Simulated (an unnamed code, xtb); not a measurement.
Isomers of C4H4BF in order of energy

3 gas-phase structures of C4H4BF, from a drawn sample of its isomers (lower ones may exist). Each was relaxed with GFN2-xTB:

A. `FC1=CBC=C1`, a singlet
B. `FC1=CC=CB1`, a singlet
C. `FB1C=CC=C1`, a singlet

Question: Which do you expect lowest at r2SCAN-D4/def2-SVP, and how would the others follow?

Answer: Calculated order at r2SCAN-D4/def2-SVP: C (0.0), A (48.5), B (56.0) kcal/mol.

Energies above the lowest of each column, in kcal/mol; the last columns are at B3LYP-D3(BJ)/def2-SVP geometries and were run for some of them only (a dash: not run or not comparable):

```
structure  GFN2-xTB  HF/STO-3G  r2SCAN-D4/def2-SVP  B3LYP-D3(BJ)/def2-SVP  CCSD(T)/def2-SVP + ΔMP2/def2-TZVPP
        C       0.0        0.0                 0.0                    0.0                                 0.0
        A      29.2       42.9                48.5                   48.8                                49.5
        B      31.4       47.6                56.0                      –                                   –
```

Every level run on C puts it lowest or level with the lowest. Frequencies (B3LYP-D3(BJ)/def2-SVP) were run for A, C alone. ΔMP2 is the change of the MP2 energy from the smaller to the larger basis.

Programs: unnamed code, xtb 6.7.1.

Wall time of the runs with 10 atoms in the input: unnamed code (14 runs), 0.65 s to 4.7 min each. They ran on 2 threads of AMD EPYC (Zen 3). Each time covers all that its run computed. The hosts were shared, and the unnamed code was a development build.
